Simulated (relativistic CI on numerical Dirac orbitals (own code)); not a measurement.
# Line list: Electric-dipole lines, At79+

These numbers are calculated, not measured: Dirac-Coulomb-Breit CI, KLI orbitals optimised for each configuration, model QED (radiative potential, 1s self-energy scaled to tabulated hydrogen-like ionisation energies), unscaled Slater integrals (own radial code, finite nucleus).

Configurations in the expansion (outside the closed core 1s2): 2s2.2p2, 2s.2p3, 2p4, 2s2.2p.3s, 2p3.3s, 2s2.2p.3p, 2p3.3p, 2p3.3d, 2s2.2p.3d, 2s.2p2.3s, 2s.2p2.3p, 2s.2p2.3d, 2s2.2p.4s, 2s2.2p.4p, 2s2.2p.4d, 2s2.2p.4f. Levels of other configurations are missing.

| λ vac (nm) | Lower | Upper | A (s⁻¹) | E lower (10³ cm⁻¹) | E upper (10³ cm⁻¹) |
| --- | --- | --- | --- | --- | --- |
| 0.07940 | 2s2.2p2 1D_2 [3] | 2s2.2p.3d 3F°_3 [70] | 2.73e+15 | 22040 | 147983 |
| 0.07958 | 2s.2p3 3D°_3 [9] | 2s.2p2.3d 3F_4 [177] | 2.82e+15 | 47012 | 172675 |
| 0.07962 | 2s2.2p2 3P_0 [1] | 2s2.2p.3d 3D°_1 [32] | 3.65e+15 | 0 | 125597 |
| 0.07973 | 2s.2p3 3P°_2 [4] | 2s.2p2.3d 3D_2 [93] | 3.04e+15 | 25003 | 150431 |
| 0.07977 | 2s.2p3 1P°_1 [5] | 2s.2p2.3d 3F_2 [103] | 3.58e+15 | 25869 | 151232 |
| 0.07977 | 2s.2p3 3P°_2 [4] | 2s.2p2.3d 3D_3 [92] | 2.93e+15 | 25003 | 150359 |
| 0.09486 | 2s2.2p2 3P_2 [6] | 2s2.2p.3d 3D°_3 [81] | 3.06e+15 | 44235 | 149657 |
| 0.09505 | 2s2.2p2 3P_1 [2] | 2s2.2p.3d 3P°_2 [33] | 2.40e+15 | 21896 | 127104 |
| 0.09514 | 2s2.2p2 1D_2 [3] | 2s2.2p.3d 3F°_3 [34] | 2.73e+15 | 22040 | 127149 |
| 0.09515 | 2s.2p3 5S°_2 [8] | 2s.2p2.3d 3F_3 [107] | 3.62e+15 | 46633 | 151735 |
| 0.09519 | 2s.2p3 3D°_3 [9] | 2s.2p2.3d 3F_4 [111] | 3.49e+15 | 47012 | 152069 |
| 0.09522 | 2s.2p3 3D°_3 [9] | 2s.2p2.3d 3D_3 [110] | 2.09e+15 | 47012 | 152035 |
| 0.09526 | 2s.2p3 3P°_2 [4] | 2s.2p2.3d 3D_3 [39] | 2.74e+15 | 25003 | 129973 |
| 0.09532 | 2s.2p3 3S°_1 [11] | 2s.2p2.3d 3P_2 [117] | 3.51e+15 | 47904 | 152817 |
| 0.09536 | 2s.2p3 1D°_2 [12] | 2s.2p2.3d 1F_3 [118] | 3.85e+15 | 47962 | 152824 |
| 0.09560 | 2p4 3P_2 [14] | 2p3.3d 3D°_3 [131] | 4.42e+15 | 51248 | 155846 |
| 0.09591 | 2s.2p3 1P°_1 [5] | 2s.2p2.3d 3D_2 [40] | 2.46e+15 | 25869 | 130136 |
| 0.27428 | 2s2.2p.3d 3F°_2 [31] | 2s2.2p.4f 3G_3 [143] | 5.69e+14 | 125369 | 161828 |
| 0.28529 | 2s2.2p.3d 3P°_2 [33] | 2s2.2p.4f 3D_3 [146] | 5.31e+14 | 127104 | 162156 |
| 0.28567 | 2s2.2p.3d 3F°_3 [34] | 2s2.2p.4f 3G_4 [145] | 5.79e+14 | 127149 | 162155 |

Terms are leading LS components. Brackets give the number of a level in order of energy, since labels repeat. The list gives strong lines, with weight on those to low levels, without lines whose two gauges differ by over a factor of 2.5, among the lowest 200 of 274 levels, so that lines to higher ones, which can be the strongest, are missing. Levels whose partners in the same complex of configurations lie outside the list can be far off, and so can their lines. Rates are taken at the computed energies, electric ones in the length gauge.

At this charge energies of transitions that change n are usually good to better than 1 %, and those within a shell (Δn = 0) to a few per cent.

LS names give the leading component of a level, which can be under half, so a name can repeat, a term be missing and a line seem to break the LS rules.

The calculation behind this took 1.1 s on one thread (processor not recorded).
